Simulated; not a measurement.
`[SH][SnH2][SeH]` + `C=CCl` → `C=C(Cl)[SeH]` + `[SH][SnH3]` at 400 K and 1 bar (formal exchange of groups at the Se–Sn bond).

Calculated with an electronic-structure code (gas phase, PBE0-D4/def2-TZVP geometries, no zero-point term in ΔE). CBS: MP2 limit from def2 TZ/QZ plus the TZ coupled-cluster correction, frozen cores. This one scheme is used for every species. Elements past krypton have def2 core potentials. For Se, Sn outer-core shells are correlated without core-valence functions, which leaves a few kJ/mol of doubt a bond. Scalar relativity is left out up to krypton. One conformer a species, not always the lowest.

```json
{"species": "`[SH][SnH2][SeH]`", "CCSD(T)/CBS energy (Eh)": "-3014.95398", "H − E (kJ/mol)": "112.1", "S (J/(mol·K))": "402.2"}
{"species": "`C=CCl`", "CCSD(T)/CBS energy (Eh)": "-537.65823", "H − E (kJ/mol)": "130.0", "S (J/(mol·K))": "280.5"}
{"species": "`C=C(Cl)[SeH]`", "CCSD(T)/CBS energy (Eh)": "-2938.35629", "H − E (kJ/mol)": "132.3", "S (J/(mol·K))": "341.9"}
{"species": "`[SH][SnH3]`", "CCSD(T)/CBS energy (Eh)": "-614.20548", "H − E (kJ/mol)": "99.8", "S (J/(mol·K))": "324.6"}
```

H − E and S are ideal-gas, rigid-rotor, harmonic terms from PBE0-D4/def2-TZVP, for one conformer and one mirror image of each species. 1 Eh = 2625.50 kJ/mol, R = 8.31446 J/(mol·K).

Q: By hand: ΔE, ΔH, ΔS and ΔG.

A: ΔE = (-2938.35629) + (-614.20548) − (-3014.95398) − (-537.65823) = 0.05044 Eh = 132.4 kJ/mol. Δ(H − E) = 132.3 + 99.8 − 112.1 − 130.0 = -10.0, so ΔH = 122.4 kJ/mol. ΔS = 341.9 + 324.6 − 402.2 − 280.5 = -16.2 J/(mol·K). ΔG = 122.4 − 400 × (-16.2)/1000 = 128.9 kJ/mol.

Q: By hand: the equilibrium constant, and the temperature at which ΔG would vanish if ΔH and ΔS stayed fixed.

A: log₁₀ K = −ΔG/(RT ln 10) = -16.8. ΔH and −TΔS have one sign here, so there is no such temperature.

ΔH outweighs TΔS. A doubt of 5 kJ/mol in ΔE shifts log₁₀ K by 0.7 here. Other conformers and mirror images would add mixing entropy, several J/(mol·K) or more a flexible species. Modes under 60 cm⁻¹, often nearly free rotors, make the harmonic entropy too high. These are equilibria of isolated gas molecules and say nothing of rates. Largest T1 diagnostic: 0.012 (customary marks: 0.02 for closed shells, 0.045 for open ones).

Wall-clock times of runs on species here (6 to 7 atoms): PBE0-D4/def2-TZVP relaxation (4 runs), 4.2 s to 1.7 min each; PBE0-D4/def2-TZVP vibrational analysis (4 runs), 15 s to 2.5 min each. They ran on 2 to 4 threads of Arm Neoverse V1 or Intel Xeon Platinum 8488C (where recorded). Some hosts were shared with other jobs. The program was a development build.
